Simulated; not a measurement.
`CB(N)Cl` + CH₄ → `CB(C)Cl` + NH₃  (formal exchange of groups at a B–N bond)

Calculated with an electronic-structure code (gas phase, PBE0-D4/def2-TZVP geometries, no zero-point term in ΔE). CCSD(T)/CBS adds triple-zeta CCSD(T) − MP2 to the extrapolated MP2 energy (def2 sets, frozen cores). This one scheme is used for every species. DFT in def2-TZVPP. B3LYP here is the variant with VWN-RPA as its local correlation; programs differ in this. HSE06 is defined as in plane-wave codes. One conformer a species, not always the lowest.

Task: Is it downhill or uphill in electronic energy at CCSD(T)/CBS, and by how much? (An estimate is asked.)

Result: Computed: Uphill: ΔE = +1.29 eV.

Task: What do these levels give: PBE-D4, CAM-B3LYP-D4, BLYP, B3LYP, HSE06, MP2/def2-SVP? (Estimate.)

Result: Computed: PBE-D4 1.30, CAM-B3LYP-D4 1.37, BLYP 1.35, B3LYP 1.36, HSE06 1.31, MP2/def2-SVP 1.49 eV.

Task: What do rigid-rotor, harmonic-oscillator terms from PBE0-D4/def2-TZVP frequencies (298.15 K, 1 bar) make of the CCSD(T)/CBS value? (An estimate is asked.)

Result: Computed: ΔZPE = -0.05 eV, ΔH = +1.26 eV, ΔS = 20 J/(mol·K), ΔG = +1.20 eV.

Largest T1 diagnostic among the species: 0.010.

In def2-TZVPP, CCSD(T) changes the Hartree–Fock value by −0.05 eV (the triples alone add −0.00 eV) and MP2 changes it by −0.04 eV. Leaving LDA and LC-ωPBE aside and taking each functional with its dispersion term where it has one, the values, not all of them listed here, spread over 0.09 eV, from revPBE-D4 to CAM-B3LYP-D4. LDA lies +0.06 eV from PBE without D4.

Wall times of runs on species here (4 to 10 atoms): revPBE-D4/def2-TZVPP single point (4 runs), 0.25 to 1.6 s each; CAM-B3LYP-D4/def2-TZVPP single point (4 runs), 0.35 to 2.7 s each; B3LYP-D4/def2-TZVPP single point (4 runs), 0.4 to 3.7 s each; PBE0-D4/def2-TZVP vibrational analysis (4 runs), 1.7 to 91 s each. They ran on 2 to 4 threads of AMD EPYC 7R13 or Arm Neoverse V1 (where recorded). Some hosts were shared, and the program was a development build.
